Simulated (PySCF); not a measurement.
**Distorted geometries of [Dy(CO3)]+**

[Dy(CO3)]+ (singlet in the valence; each metal's 4f electrons, 9 of them, lie in its core potential, out of spins and levels). PySCF 2.14.0, RKS B3LYP, Dy lcecp-1-SVP with ECP55, O def2-SVP, C def2-SVP; non-relativistic Hamiltonian with scalar-relativistic core potentials where named; density fitting; no spin-orbit coupling. Relaxed geometry:

```xyz
5

Dy    0.0000    0.0000   -0.4114
O     1.1063    0.0000    1.2756
O    -1.1063    0.0000    1.2756
C     0.0000    0.0000    2.1202
O     0.0000    0.0000    3.2955
```

**Question.** Order these distorted geometries by energy above the relaxed one, lowest first.
A.
```xyz
5

Dy    0.3402   -0.1008   -0.2627
O     0.8054    0.0887    1.2475
O    -0.9833   -0.1334    1.2134
C    -0.1785   -0.0487    2.0227
O     0.0162    0.1941    3.3346
```
B.
```xyz
5

Dy    0.0012    0.0282   -0.3670
O     1.1275    0.0383    1.1934
O    -1.0260    0.0306    1.3369
C     0.0206   -0.0759    2.1344
O    -0.1232   -0.0212    3.2577
```
C.
```xyz
5

Dy    0.1701    0.0168   -0.4392
O     1.1212   -0.0522    1.2675
O    -1.2410    0.0454    1.2128
C    -0.2167    0.0088    2.3272
O     0.1664   -0.0187    3.1872
```

**Answer.** B (0.63 eV), C (5.85 eV), A (6.83 eV).

**Question.** Which forces (eV/Å) act in the one that lies 5.85 eV up?

**Answer.** 
```
Dy    0.30  -0.06   2.22
O     0.07   0.08  -3.02
O     2.35  -0.02   3.81
C   -19.80   1.26 -50.69
O    17.08  -1.26  47.68
```
Forces carry noise of the integration grid, about 0.01 to 0.03 eV/Å.

An lcecp potential fixes the number of 4f electrons, so in runs with it no electron can move into or out of that shell.

Timing: 4 timed runs behind this (inputs of 5 atoms) needed 2.9 to 21 s of wall time each, on 2 threads of Arm Neoverse V1. The hosts were shared, so the times are rough.
